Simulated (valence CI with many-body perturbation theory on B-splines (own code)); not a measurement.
## Sg XCIII: magnetic and hyperfine properties of the levels

Calculated by valence CI with perturbative core correlation (CI+MBPT): four valence electrons over a frozen Dirac-Fock core [Ne], a basis of 11 s, 11 p, 9 d, 7 f, 5 g, 2 h, 1 i functions for each j, with the one-electron correlation potential Σ1, the two-electron term Σ2, the three-electron term Σ3, Breit, model QED; selected CI, second order for the rest (own B-spline code, finite nucleus).

The last digits are not significant, and no measured levels were compared; by estimate large intervals hold to a few tenths of a per cent, small ones and those within an open d or f shell to about a per cent.

A/g_I is the dipole constant over the nuclear g factor μ/I (μ in nuclear magnetons, uniformly magnetised nucleus), B/Q the quadrupole constant per barn. Both hold the static response of the core; the bare values leave it out. Large factors of s and p1/2 electrons are usually good to 5 to 10 %; those of open d and f shells near neutrality can be off by tens of per cent, and small factors of p3/2, d and f electrons come from cancelling terms and can be off by a factor of two or in sign, in half-filled shells by more. B is blank for J = 1/2, where it vanishes, and for nearly pure S terms. Energies count from the lowest level. Levels with J = 0 are left out.

Levels are named by their leading jj configuration (3d3/2^4 stands for four electrons in 3d with j = 3/2), which in mixed levels can hold well under half, so a name can repeat and another be missing. Letters in brackets count levels of one name in rising energy.

```csv
Level,E (eV),g,A/g_I (MHz),A/g_I bare,B/Q (MHz/b),B/Q bare
(3s^2 3p1/2 3p3/2) J=1,2183.8,1.474,-3570000,-3510000,879000,871000
(3s^2 3p1/2 3p3/2) J=2,2196.3,1.135,5120000,5050000,1710000,1700000
(3s 3p1/2^2 3p3/2) J=2,2494.9,1.455,1.15e+07,1.13e+07,1670000,1660000
(3s 3p1/2^2 3p3/2) J=1,2527.3,1.020,-8260000,-8100000,701000,696000
(3s^2 3p1/2 3d3/2) J=2,2531.5,0.753,5060000,5010000,395000,401000
(3s^2 3p1/2 3d3/2) J=1,2619.0,0.912,-6010000,-5900000,399000,399000
(3s 3p1/2^2 3d3/2) J=1,2851.0,0.460,-1.07e+07,-1.05e+07,161000,164000
(3s 3p1/2^2 3d3/2) J=2,2863.9,1.079,1.15e+07,1.13e+07,318000,324000
(3s^2 3p1/2 3d5/2) J=2,2988.1,1.264,-2760000,-2710000,256000,258000
(3s^2 3p1/2 3d5/2) J=3,2992.5,1.081,3150000,3120000,290000,292000
(3s 3p1/2^2 3d5/2) J=3,3300.4,1.309,7590000,7480000,282000,284000
(3s 3p1/2^2 3d5/2) J=2,3324.5,1.031,-7270000,-7130000,231000,233000
(3s^2 3p3/2^2) J=2,4395.4,1.301,793000,785000,47500,47000
(3s 3p1/2 3p3/2^2) J=2 [a],4658.6,1.491,5870000,5780000,126000,124000
(3s 3p1/2 3p3/2^2) J=3,4690.4,1.289,1.05e+07,1.03e+07,93600,93100
(3s 3p1/2 3p3/2^2) J=2 [b],4719.7,1.105,2020000,2000000,-5680,-5280
(3s 3p1/2 3p3/2^2) J=1 [a],4725.5,1.215,5110000,5040000,-1070000,-1060000
(3s 3p1/2 3p3/2^2) J=1 [b],4751.9,1.302,1.10e+07,1.08e+07,1030000,1020000
(3s^2 3p3/2 3d3/2) J=3,4777.9,1.053,1090000,1080000,1980000,1970000
(3s^2 3p3/2 3d3/2) J=1,4799.1,1.130,1300000,1290000,-924000,-918000
(3s^2 3p3/2 3d3/2) J=2,4802.6,1.038,-611000,-584000,-80800,-80000
(3s 3p1/2 3p3/2 3d3/2) J=2 [a],4989.8,1.067,2280000,2250000,-113000,-112000
(3s 3p1/2 3p3/2 3d3/2) J=1 [a],5000.3,1.073,3500000,3460000,-792000,-788000
(3s 3p1/2 3p3/2 3d3/2) J=3 [a],5009.5,1.091,6610000,6510000,762000,758000
(3s 3p1/2 3p3/2 3d3/2) J=4,5037.4,1.111,8290000,8170000,1950000,1940000
(3s 3p1/2 3p3/2 3d3/2) J=2 [b],5041.0,1.251,6400000,6310000,-91100,-92800
(3s 3p1/2 3p3/2 3d3/2) J=2 [c],5056.0,0.898,5710000,5640000,-601000,-593000
(3s 3p1/2 3p3/2 3d3/2) J=3 [b],5073.5,1.086,4980000,4910000,1260000,1250000
(3s 3p1/2 3p3/2 3d3/2) J=1 [b],5082.4,1.257,1.65e+07,1.63e+07,551000,549000
(3s 3p1/2 3p3/2 3d3/2) J=3 [c],5085.2,1.057,3020000,2990000,1630000,1620000
(3s 3p1/2 3p3/2 3d3/2) J=1 [c],5087.3,1.107,1.59e+07,1.56e+07,413000,411000
(3s 3p1/2 3p3/2 3d3/2) J=2 [d],5096.0,1.215,1270000,1260000,989000,978000
(3s 3p1/2 3p3/2 3d3/2) J=2 [e],5127.4,0.982,-768000,-739000,98100,101000
(3s 3p1/2 3p3/2 3d3/2) J=1 [d],5135.7,0.994,-2750000,-2690000,-670000,-667000
```

Timing: the calculation behind this took 3.4 min of wall time on one thread of Arm Neoverse V1. The host was shared with other jobs.
